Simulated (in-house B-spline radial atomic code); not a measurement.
Inner levels of dubnium as electrons are removed. A shift is the extra binding of the orbital against the neutral atom ([Rn] 5f14 6d3/2(3) 7s2). The density at the nucleus is averaged over the nuclear charge. Computed with a radial B-spline atomic code at the basis-set limit: Dirac-Hartree-Fock, jj configuration that fills j = l - 1/2 first, finite nuclei.

For ions that NIST doesn't list, the configuration is carried over from the isoelectronic series.

A number in brackets counts the electrons of a j subshell.

| ion | configuration | shift of 4f5/2 (eV) | shift of 4p1/2 (eV) | shift of 2p1/2 (eV) | radius of 4f5/2 (bohr) | radius of 4p1/2 (bohr) | radius of 2p1/2 (bohr) | Σ<r²> (bohr²) | change of density at nucleus (bohr⁻³) |
| --- | --- | --- | --- | --- | --- | --- | --- | --- | --- |
| Db26+ | [Xe] 4f14 5d10 5f5/2(1) | 668.34 | 671.02 | 683.05 | 0.27502 | 0.25259 | 0.035983 | 10.733 | -7484.2 |
| Db27+ | [Xe] 4f14 5d10 | ? | ? | ? | ? | ? | ? | ? | ? |
| Db28+ | [Xe] 4f14 5d3/2(4) 5d5/2(5) | 751.96 | 755.74 | 772.92 | 0.27434 | 0.25238 | 0.035983 | 9.6138 | -6014.9 |
| Db29+ | [Xe] 4f14 5d3/2(4) 5d5/2(4) | 795.93 | 800.06 | 821.35 | 0.27396 | 0.25226 | 0.035982 | 9.1087 | -5092.7 |
| Db30+ | [Xe] 4f14 5d3/2(4) 5d5/2(3) | ? | ? | ? | ? | ? | ? | ? | ? |
| Db31+ | [Xe] 4f14 5d3/2(4) 5d5/2(2) | 885.56 | 890.43 | 920.5 | 0.27314 | 0.25201 | 0.035982 | 8.1378 | -3166.2 |
| Db32+ | [Xe] 4f14 5d3/2(4) 5d5/2(1) | 931.21 | 936.46 | 971.21 | 0.27272 | 0.25188 | 0.035981 | 7.6709 | -2161.8 |
| Db33+ | [Xe] 4f14 5d3/2(4) | 977.41 | 983.04 | 1022.68 | 0.27228 | 0.25175 | 0.035981 | 7.2158 | -1129.9 |
| Db34+ | [Xe] 4f14 5d3/2(3) | ? | ? | ? | ? | ? | ? | ? | ? |
| Db35+ | [Xe] 4f14 5d3/2(2) | 1072.6 | 1078.67 | 1130.04 | 0.27125 | 0.25154 | 0.035978 | 6.3758 | 1215.3 |
| Db36+ | [Xe] 4f14 5d3/2(1) | 1121 | 1127.29 | 1184.86 | 0.27073 | 0.25142 | 0.035977 | 5.9709 | 2430.8 |
| Db37+ | [Xe] 4f14 | 1169.93 | 1176.45 | 1240.43 | 0.27019 | 0.2513 | 0.035976 | 5.5756 | 3675 |
| Db38+ | [Kr] 4d10 4f14 5s2 5p1/2(2) 5p3/2(3) | 1220.49 | 1227.35 | 1298.33 | 0.26968 | 0.25115 | 0.035974 | 5.208 | 5197.5 |
| Db39+ | [Kr] 4d10 4f14 5s2 5p1/2(2) 5p3/2(2) | 1271.5 | 1278.71 | 1356.88 | 0.26916 | 0.25099 | 0.035972 | 4.8475 | 6748.3 |
| Db40+ | [Kr] 4d10 4f14 5s2 5p1/2(2) 5p3/2(1) | 1322.95 | 1330.52 | 1416.1 | 0.26864 | 0.25082 | 0.03597 | 4.4939 | 8327.6 |
| Db41+ | [Kr] 4d10 4f14 5s2 5p1/2(2) | 1374.86 | 1382.77 | 1475.97 | 0.26811 | 0.25065 | 0.035968 | 4.1469 | 9935.1 |
| Db42+ | [Kr] 4d10 4f14 5s2 5p1/2(1) | 1431.13 | 1438.08 | 1541.4 | 0.26738 | 0.25076 | 0.035967 | 3.8644 | 6380.8 |
| Db43+ | [Kr] 4d10 4f14 5s2 | 1487.87 | 1493.83 | 1607.55 | 0.26665 | 0.25061 | 0.035966 | 3.5872 | 2718.1 |
| Db44+ | [Kr] 4d10 4f14 5s1 | 1545.58 | 1551.72 | 1674.53 | 0.26596 | 0.25038 | 0.035963 | 3.3199 | -25701.9 |
| Db45+ | [Kr] 4d10 4f14 | 1603.72 | 1610.03 | 1742.17 | 0.26528 | 0.25015 | 0.035961 | 3.057 | -54797 |
| Db46+ | [Kr] 4d10 4f5/2(6) 4f7/2(7) | 1686.42 | 1693.33 | 1836.7 | 0.26316 | 0.24936 | 0.035962 | 2.9406 | -53275.4 |

Question: Fill in the row of Db27+.

Answer: shift of 4f5/2 (eV): 708.55; shift of 4p1/2 (eV): 711.99; shift of 2p1/2 (eV): 725.26; radius of 4f5/2 (bohr): 0.27472; radius of 4p1/2 (bohr): 0.25249; radius of 2p1/2 (bohr): 0.035983; Σ<r²> (bohr²): 10.133; change of density at nucleus (bohr⁻³): -6909.6.

Question: Fill in the row of Db30+.

Answer: shift of 4f5/2 (eV): 840.47; shift of 4p1/2 (eV): 844.96; shift of 2p1/2 (eV): 870.54; radius of 4f5/2 (bohr): 0.27355; radius of 4p1/2 (bohr): 0.25214; radius of 2p1/2 (bohr): 0.035982; Σ<r²> (bohr²): 8.6169; change of density at nucleus (bohr⁻³): -4143.1.

Question: Fill in the row of Db34+.

Answer: shift of 4f5/2 (eV): 1024.74; shift of 4p1/2 (eV): 1030.58; shift of 2p1/2 (eV): 1075.98; radius of 4f5/2 (bohr): 0.27177; radius of 4p1/2 (bohr): 0.25164; radius of 2p1/2 (bohr): 0.03598; Σ<r²> (bohr²): 6.7906; change of density at nucleus (bohr⁻³): 28.2.

Cost: 22 timed runs behind this took 0.72 to 2 s of wall time each (median 1.1 s), on one thread (processor not recorded).
